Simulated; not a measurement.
Reactions of `C=C([SiH3])[SiH2]O`.

Program: an electronic-structure code. Geometries: PBE0-D4/def2-TZVP. ΔE: electronic, gas phase. CCSD(T)/CBS adds triple-zeta CCSD(T) − MP2 to the extrapolated MP2 energy (def2 sets, frozen cores). This one scheme is used for every species. Functionals use def2-TZVPP. B3LYP here is the variant with VWN-RPA as its local correlation; programs differ in this. For Ge, Se outer-core shells are correlated without core-valence functions, which leaves a few kJ/mol of doubt a bond. Scalar relativity is left out up to krypton. One conformer a species, not always the lowest.

```tsv
reaction	PBE0-D4 (kJ/mol)	B3LYP-D4 (kJ/mol)	MP2/CBS(def2) (kJ/mol)	CCSD(T)/CBS(def2) (kJ/mol)
`C=C([SiH3])[SiH2]O` + `C=C[Se][GeH3]` → `C=C[Se][SiH2]O` + `C=[C]([SiH3])[GeH3]`	4	6	-2	0
`C=C([SiH3])[SiH2]O` → `C=C(O)[SiH3]` + `[SiH2]`	400	390	433	404
`C=C([SiH3])[SiH2]O` → `C=C[SiH2]O` + `[SiH2]`	253	236	263	241
`C=C([SiH3])[SiH2]O` + H₂O → `C=C(O)[SiH2]O` + SiH₄	59	56	78	71
`C=C([SiH3])[SiH2]O` + `BC` → `C=C([SiH3])BC` + silanol	-19	-18	-18	-18
`C=C([SiH3])[SiH2]O` + H₂Se → `C=C([SiH3])[SeH]` + silanol	44	42	38	43
`C=C([SiH3])[SiH2]O` → `O[SiH2]/C=C/[SiH3]`	6	5	7	6
`C=C([SiH3])[SiH2]O` → `O[Si@H]1C[C@@H]1[SiH3]`	15	40	21	31
`C=C([SiH3])[SiH2]O` + `F[CH2][GeH2][SH]` → `O[SiH2][GeH2][SH]` + `C=C([SiH3])CF`	-11	-5	2	-2
`C=C([SiH3])[SiH2]O` + `F[SiH2][SiH3]` → `C=C([SiH3])[SiH2][SiH3]` + `O[SiH2]F`	-32	-30	-35	-32
```

Largest T1 diagnostic: 0.014, for `[SiH2]`.

Wall times of runs on species here (3 to 15 atoms): PBE0-D4/def2-TZVPP single point (23 runs), 0.2 to 6 s each on 2 to 4 threads, plus one NVIDIA H100 GPU for one of the runs; CCSD(T)/def2-TZVPP single point (23 runs), 0.3 s to 6 min each on 2 to 4 threads, plus one NVIDIA H100 GPU for one of the runs. They ran on various AMD EPYC, Arm Neoverse and Intel Xeon processors (where recorded). Some hosts and some GPUs were shared, so the times are rough. The program was a development build.
